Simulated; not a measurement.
The gradient vanishes at this geometry of C3H9B2 (point group C1).

```xyz
14

C      2.0572     0.1289     0.4050
C     -1.4858    -1.2536    -0.0903
B     -0.8325     1.3612     0.0130
C     -0.7271    -0.0464    -0.6400
B      0.5942     0.4671    -0.0086
H      2.4967     0.8291     1.1294
H      2.7159     0.1122    -0.4814
H      2.0976    -0.8857     0.8311
H     -1.4759    -1.2568     1.0099
H     -1.0401    -2.2017    -0.4287
H     -2.5390    -1.2480    -0.4094
H     -1.5441     2.2097     0.4569
H      0.4039     1.8277    -0.0367
H     -0.7213    -0.0437    -1.7501
```
Charge 0, spin multiplicity 2.

Question: A frequency calculation with PBE-D3(BJ)/def2-TZVP, unrestricted follows. What does it show?

Answer: Minimum. Vibrational wavenumbers (cm⁻¹): 100, 118, 158, 209, 295, 348, 424, 562, 608, 686, 738, 788 (the lowest ones). The finite-difference Hessian keeps the D3 coordination weights fixed. Another start of this set ends 3.69 kcal/mol lower at this level (bonds 1 B–B, 4 B–C, 3 B–H, 1 C–C, 6 C–H; C1). At this point <S²> = 0.75.
